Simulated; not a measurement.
Values are calculated unless marked as measured or tabulated.
Ag II, 46 electrons, occupied as [Kr] 4d10.

Code: a radial shooting solver on a logarithmic mesh with Libxc functionals. Model: scalar-relativistic Kohn-Sham, PBEsol, spin-unpolarised, spherical densities, finite nucleus; Fermi nuclear charge, rms radius 4.5454 fm.

Energy parts (hartree):
total: -5313.10944
kinetic: 5519.07846
electron-nucleus: -12831.75943
Hartree: 2145.92666
exchange-correlation: -146.35514

Orbitals (lengths in bohr, moments of r in powers of bohr; <r^-3> diverges for s and p1/2; r(90%) holds 90 % of the orbital's charge):
| orbital | occ. | eigenvalue (hartree) | <r^-3> | r(90%) |
|---|---|---|---|---|
| 1s | 2 | -930.6112 | - | 0.0558 |
| 2s | 2 | -137.2816 | - | 0.209 |
| 2p | 6 | -123.1957 | 3776 | 0.192 |
| 3s | 2 | -25.40168 | - | 0.543 |
| 3p | 6 | -20.77515 | 674.6 | 0.554 |
| 3d | 10 | -13.47182 | 92.19 | 0.547 |
| 4s | 2 | -3.79176 | - | 1.33 |
| 4p | 6 | -2.45352 | 111.3 | 1.48 |
| 4d | 10 | -0.57487 | 8.578 | 2.24 |
| 5s | 0 | -0.41279 | - | 4.18 |
| 5p | 0 | -0.22670 | 5.868 | 5.61 |

The highest occupied level is 4d at -15.643 eV. Summed over all electrons, <r^2> = 35.17 bohr^2, which gives a Langevin (diamagnetic) susceptibility term of -27.9 x 10^-6 cm^3/mol. For comparison, the ionisation energy in NIST's Atomic Spectra Database is 21.484 eV (measured). In exact Kohn-Sham theory the highest level is minus the ionisation energy, but local and semilocal functionals leave it too shallow, through self-interaction and a potential that decays too fast; potentials with the right tail come closer. The density falls to 0.001 e/bohr^3 at r = 3.58 bohr. The electron density at the nucleus is 1.491e+05 e/bohr^3 (large components only).

Run time: the run behind this took 0.11 s of wall time on one thread (processor not recorded).
